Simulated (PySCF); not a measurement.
Task: Give a GFN2-xTB geometry of InChI=1S/C5H12FN/c1-5(4-6)7(2)3/h5H,4H2,1-3H3/t5-/m0/s1.

Result: 
Z-matrix in Å and degrees, rows numbered from 1:
```
C 
C   1  1.5341
C   2  1.5339  1  110.18
F   3  1.3745  2  109.80  1   -73.90
N   2  1.4561  1  116.24  3   124.91
C   5  1.4484  2  115.11  1   -53.20
C   5  1.4473  2  113.49  1    76.38
H   1  1.0877  2  110.91  3   -60.74
H   1  1.0870  2  109.14  3    58.81
H   1  1.0873  2  110.70  3   178.17
H   2  1.0968  1  108.36  3  -115.72
H   3  1.0936  2  110.49  1   168.14
H   3  1.0941  2  112.57  1    44.21
H   6  1.0997  5  113.32  2    72.26
H   6  1.0871  5  109.84  2   -49.97
H   6  1.0901  5  108.19  2  -167.98
H   7  1.0896  5  108.40  2   169.57
H   7  1.1002  5  113.53  2   -70.22
H   7  1.0885  5  109.45  2    51.46
```

Of the pairs four or more bonds apart, C3···H15 is among the closest relative to their van der Waals radii: 2.67 Å, 92 % of the sum of Bondi's values. N5 (tertiary amine nitrogen) is pyramidal (angles 115.1°, 113.5° and 111.1°, sum 339.7°, 0.38 Å off the plane of its three neighbours).

Computed geometry: GFN2-xTB, gas phase.

Point group: C1 (no symmetry element, even within 0.4 Å). No frequency check. The numbers are those of one conformer (C1–C2–C3–F4 -74°, C1–C2–N5–C6 -53°).

Cost: the TDDFT B3LYP/def2-SVPD run behind this (19 atoms in its input) took 37 s of wall time on one thread (processor not recorded).
